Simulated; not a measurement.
`C#Cc1ccc(C#Cc2ccccc2)cc1`. Charge 0, multiplicity 1. Geometry PBE-D4/def2-SVP, basis def2-TZVP.

```csv
run,HOMO (eV),LUMO (eV)
A,-5.77,-2.31
B,-5.43,-2.23
C,-7.25,-0.72
D,-5.72,-2.20
E,-5.63,-2.42
F,-6.53,-1.67
```

Single mean-field runs in def2-TZVP are fitted with def2-universal-jkfit.

Q: The runs used B97M-V, BHLYP, BLYP, PBE, PBE0, r2SCAN. Estimate which is which.

A: A r2SCAN (0 % exact exchange); B BLYP (0 % exact exchange); C BHLYP (50 % exact exchange); D B97M-V (0 % exact exchange); E PBE (0 % exact exchange); F PBE0 (25 % exact exchange). Exact exchange lowers occupied and raises empty levels; among semilocal functionals meta-GGAs tend to open the gap a little, and such runs are hard to tell apart. The gap grows from 3.20 eV (BLYP) to 6.53 eV (BHLYP).

Timing: 6 timed runs behind this (inputs of 26 atoms) needed 2.6 to 6 s of wall time each (median 3.5 s), on one NVIDIA H100 GPU, with 2 threads of AMD EPYC 7R13. The hosts and some GPUs were shared, and the program was a development build.
